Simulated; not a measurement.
Cn9+, 103 electrons, occupied as [Hg] 5f14 6p5 6d4 (not the ground configuration).

Method: scalar-relativistic Kohn-Sham, PBEsol, spin-polarised, spherical densities, finite nucleus; open shells are filled with parallel spins first (spin-orbit coupling, left out, can overturn this in heavy ions); Fermi nuclear charge, rms radius 6.07 fm (estimated from 0.836 A^(1/3) + 0.57 fm); computed with a radial shooting solver on a logarithmic mesh with Libxc functionals.

Energy parts (eV):
| part | energy |
|---|---|
| total | -1275567.56 |
| kinetic | 1687736.78 |
| electron-nucleus | -3385587.71 |
| Hartree | 440446.42 |
| exchange-correlation | -18163.05 |

Orbitals (lengths in bohr, moments of r in powers of bohr; <r^-3> diverges for s and p1/2):
| orbital | occ. | eigenvalue (eV) | <1/r> | <r^2> | <r^-3> |
|---|---|---|---|---|---|
| 1s up | 1 | -192226.2 | 187.0 | 0.0001407 | - |
| 1s down | 1 | -192226.1 | 187.0 | 0.0001407 | - |
| 2s up | 1 | -39235.77 | 44.16 | 0.002045 | - |
| 2s down | 1 | -39235.47 | 44.16 | 0.002045 | - |
| 2p up | 3 | -29522.98 | 31.38 | 0.002131 | 116100 |
| 2p down | 3 | -29522.67 | 31.38 | 0.002131 | 116100 |
| 3s up | 1 | -10608.77 | 15.73 | 0.01332 | - |
| 3s down | 1 | -10608.60 | 15.73 | 0.01332 | - |
| 3p up | 3 | -8017.648 | 12.28 | 0.01601 | 30550 |
| 3p down | 3 | -8017.476 | 12.28 | 0.01601 | 30550 |
| 3d up | 5 | -6442.117 | 11.04 | 0.01369 | 2681 |
| 3d down | 5 | -6441.878 | 11.04 | 0.01369 | 2681 |
| 4s up | 1 | -3120.904 | 6.875 | 0.05950 | - |
| 4s down | 1 | -3120.610 | 6.875 | 0.05950 | - |
| 4p up | 3 | -2282.444 | 5.581 | 0.07544 | 8868 |
| 4p down | 3 | -2282.167 | 5.581 | 0.07544 | 8868 |
| 4d up | 5 | -1683.151 | 4.990 | 0.08141 | 734.0 |
| 4d down | 5 | -1682.836 | 4.990 | 0.08140 | 734.0 |
| 4f up | 7 | -1126.522 | 4.629 | 0.07359 | 172.2 |
| 4f down | 7 | -1126.222 | 4.630 | 0.07357 | 172.3 |
| 5s up | 1 | -905.4087 | 3.259 | 0.2293 | - |
| 5s down | 1 | -904.7748 | 3.259 | 0.2293 | - |
| 5p up | 3 | -625.9693 | 2.661 | 0.3083 | 2540 |
| 5p down | 3 | -625.3925 | 2.661 | 0.3081 | 2539 |
| 5d up | 5 | -407.7064 | 2.273 | 0.3955 | 185.6 |
| 5d down | 5 | -407.0559 | 2.275 | 0.3944 | 185.9 |
| 5f up | 7 | -207.8626 | 1.844 | 0.5693 | 31.93 |
| 5f down | 7 | -206.6797 | 1.854 | 0.5608 | 32.28 |
| 6s up | 1 | -269.8052 | 1.496 | 0.9304 | - |
| 6s down | 1 | -267.1814 | 1.510 | 0.9183 | - |
| 6p up | 3 | -191.8524 | 1.186 | 1.371 | 558.8 |
| 6p down | 2 | -187.6990 | 1.198 | 1.354 | 574.5 |
| 6d up | 4 | -129.3537 | 0.9380 | 2.094 | 33.52 |
| 6d down | 0 | -124.4699 | 0.9390 | 2.106 | 33.78 |

The highest occupied level is 6d up at -129.35 eV. Summed over all electrons, <r^2> = 33.90 bohr^2, which gives a Langevin (diamagnetic) susceptibility term of -26.9 x 10^-6 cm^3/mol.

The run behind this took 0.54 s of wall time on one thread (processor not recorded).
